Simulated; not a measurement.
Reactions of CH₅AlOS₂, SMILES `C[O][Al]([SH])[SH]`.

Program: an electronic-structure code. Geometries: PBE0-D4/def2-TZVP. ΔE: electronic, gas phase. CCSD(T)/CBS adds triple-zeta CCSD(T) − MP2 to the extrapolated MP2 energy (def2 sets, frozen cores). This one scheme is used for every species. Functionals use def2-TZVPP. For As, Br, Ge, Mg outer-core shells are correlated without core-valence functions, which leaves a few kJ/mol of doubt a bond. Scalar relativity is left out up to krypton. One conformer a species, not always the lowest.

```csv
reaction,CCSD(T)/CBS(def2) (eV)
`C[O][Al]([SH])[SH]` + `CCNCF` → `C[O][Al]([F])[SH]` + `CCNCS`,-0.76
`C[O][Al]([SH])[SH]` + `O[Si]S` → `[SH][Al]([SH])[SH]` + `CO[Si]O`,-0.38
`C[O][Al]([SH])[SH]` + `BN[SiH2]O` → `BN[SiH2]OC` + `[OH][Al]([SH])[SH]`,0.01
`C[O][Al]([SH])[SH]` + `F[SiH2]P` → `[F][Al]([SH])[SH]` + `CO[SiH2]P`,?
`C[O][Al]([SH])[SH]` + `[SiH3]C[SiH2]Br` → `[SH][Al]([SH])[Br]` + `CO[SiH2]C[SiH3]`,-0.26
`C[O][Al]([SH])[SH]` + `[SiH3]O[SiH](Br)O[SiH3]` → `[SiH3][O][Al]([SH])[SH]` + `CO[SiH](Br)O[SiH3]`,-0.09
`C[O][Al]([SH])[SH]` + `C[AsH][SiH3]` → `[CH3][Al]([SH])[SH]` + `CO[AsH][SiH3]`,1.36
`C[O][Al]([SH])[SH]` + `[F][MgH]` → `C[O][AlH][SH]` + `[F][Mg][SH]`,?
`C[O][Al]([SH])[SH]` + `CC[Si]Cl` → `[SH][Al]([SH])[Cl]` + `CC[Si]OC`,?
`C[O][Al]([SH])[SH]` + `[CH3][Ge]([NH2])([OH])[Cl]` → `[NH2][Al]([SH])[SH]` + `C[O][Ge]([CH3])([OH])[Cl]`,0.15
```

Problem. Fill in the missing values. (An estimate is asked.)

Solution. The calculation gave: `C[O][Al]([SH])[SH]` + `F[SiH2]P` → `[F][Al]([SH])[SH]` + `CO[SiH2]P`: -0.12 eV; `C[O][Al]([SH])[SH]` + `[F][MgH]` → `C[O][AlH][SH]` + `[F][Mg][SH]`: -0.17 eV; `C[O][Al]([SH])[SH]` + `CC[Si]Cl` → `[SH][Al]([SH])[Cl]` + `CC[Si]OC`: -0.30 eV.

Largest T1 diagnostic: 0.015, for `O[Si]S`.

Wall-clock times of runs on species here (3 to 15 atoms): PBE0-D4/def2-TZVPP single point (31 runs), 0.35 to 8 s each on 2 to 4 threads, plus one NVIDIA H100 GPU for 4 of the runs; PBE0-D4/def2-TZVP vibrational analysis (19 runs), 5.5 s to 13 min each on 2 to 4 threads. They ran on various AMD EPYC, Arm Neoverse and Intel Xeon processors (where recorded). Some hosts and some GPUs were shared, and the program was a development build.
